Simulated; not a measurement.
Compare A (`C[O][AlH][SeH]`) with its isomer B (`[OH][AlH][CH2][SeH]`).

Computed with an electronic-structure code on PBE0-D4/def2-TZVP structures; ΔE is electronic, products minus reactants. CBS: MP2 limit from def2 TZ/QZ plus the TZ coupled-cluster correction, frozen cores. DFT in def2-TZVPP. B3LYP here is the variant with VWN-RPA as its local correlation; programs differ in this. For Se outer-core shells are correlated without core-valence functions, which leaves a few kJ/mol of doubt a bond. Scalar relativity is left out up to krypton. Each species was taken in one conformer, which may not be the lowest. Close contacts that the SMILES don't draw, and that count in the energies: Se···Al 2.72 Å in `[OH][AlH][CH2][SeH]`.

A:

Z-matrix (Å, degrees):
```
C
O 1 1.395
H 1 1.095 2 110.1
H 1 1.098 2 112.7 3 120.6
H 1 1.095 2 110.0 3 -119.0
Al 2 1.679 1 138.3 3 -118.2
Se 6 2.320 2 120.8 1 0.2
H 6 1.570 2 118.8 1 -179.8
H 7 1.470 6 91.8 2 0.2
```

B:

```xyz
9

O    -1.096    0.889   -1.683
Al   -0.839    0.104   -0.195
C     0.823    0.546    0.702
Se    1.546   -1.187    0.013
H    -1.798    0.643   -2.282
H    -1.916   -0.858    0.453
H     1.434    1.301    0.206
H     0.983    0.589    1.776
H     0.863   -2.027    1.008
```

Q: Which is lower in electronic energy at CCSD(T)/CBS, and by how much? (Estimate.)

A: Computed: A, by 13.1 kcal/mol.

Q: Give E(B) − E(A) in kcal/mol with ωB97M-V, B2PLYP, B3LYP-D4, HF/def2-TZVPP, r2SCAN-D4, B3LYP, PBE0-D4. (An estimate is asked.)

A: the program gave: ωB97M-V 13.6, B2PLYP 14.8, B3LYP-D4 15.2, HF/def2-TZVPP 20.8, r2SCAN-D4 13.5, B3LYP 15.9, PBE0-D4 13.8. None reverses the order clearly.

Largest T1 diagnostic: 0.011.

From PBE to PBE0 (25 % exact exchange), in def2-TZVPP and without D4, E(B) − E(A) moves by +1.0 kcal/mol. In def2-TZVPP, CCSD(T) changes the Hartree–Fock value by −7.6 kcal/mol (the triples alone add −1.0 kcal/mol) and MP2 changes it by −8.6 kcal/mol.

Wall-clock times of runs on species here (9 atoms): PBE0-D4/def2-TZVPP single point (2 runs), 2.4 to 2.5 s each; B3LYP-D4/def2-TZVPP single point (2 runs), 3.7 to 4.1 s each; B97M-V/def2-TZVPP single point, 8.5 s; wB97M-V/def2-TZVPP single point (2 runs), 8.5 to 15 s each; CCSD(T)/def2-TZVPP single point (2 runs), 90 s to 2.3 min each; PBE0-D4/def2-TZVP vibrational analysis, 2 min. They ran on 4 threads of Arm Neoverse V1 or Arm Neoverse V2 (where recorded). Some hosts were shared, and the program was a development build.
